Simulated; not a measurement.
CH6OSiZn can be A, `[SiH3]O[CH2][ZnH]`, or B, `C[SiH2][O][ZnH]`.

Gas-phase electronic energies from the program, PBE0-D4/def2-TZVP geometries. CCSD(T)/CBS is the MP2 limit (def2-TZVPP, def2-QZVPP) plus CCSD(T) − MP2 in def2-TZVPP, frozen cores. DFT in def2-TZVPP. B3LYP here is the variant with VWN-RPA as its local correlation; programs differ in this. Scalar relativity is left out up to krypton. One conformer a species, not always the lowest.

Question: Which is lower in electronic energy at CCSD(T)/CBS, and by how much? (Estimate.)

Answer: the program gave: B, by 51.9 kcal/mol.

Question: Give E(B) − E(A) in kcal/mol with ωB97M-V, CCSD(T)/def2-TZVPP, BLYP-D4, MP2/def2-TZVPP, CCSD(T)/def2-SVP, CCSD/def2-TZVPP, B3LYP-D4. (An estimate is asked.)

Answer: Computed: ωB97M-V -49.9, CCSD(T)/def2-TZVPP -50.9, BLYP-D4 -47.5, MP2/def2-TZVPP -52.6, CCSD(T)/def2-SVP -49.4, CCSD/def2-TZVPP -51.3, B3LYP-D4 -49.1. None reverses the order clearly.

Question: Does the order hold for the free energy at 298.15 K (harmonic terms from PBE0-D4)? (Best estimate.)

Answer: The calculation gave: Yes: G(B) − G(A) = -51.1 kcal/mol, for one conformer each. Modes under 60 cm⁻¹, often nearly free rotors, make the harmonic entropy too high.

Largest T1 diagnostic: 0.015.

Leaving LDA and LC-ωPBE aside and taking each functional with its dispersion term where it has one, the values, not all of them listed here, spread over 5.2 kcal/mol, from r2SCAN0-D4 to revPBE-D4. From BLYP to BHLYP (50 % exact exchange), in def2-TZVPP and without D4, E(B) − E(A) moves by −3.3 kcal/mol.

Wall-clock times of runs on species here (10 atoms): revPBE-D4/def2-TZVPP single point (2 runs), 2.2 to 2.6 s each on 2 to 4 threads; PBE0-D4/def2-TZVP vibrational analysis (2 runs), 2.2 to 2.3 min each on 2 to 4 threads, plus one NVIDIA H100 GPU for one of the runs. The processor was AMD EPYC 7R13 (where recorded). Some hosts and some GPUs were shared, and the program was a development build.
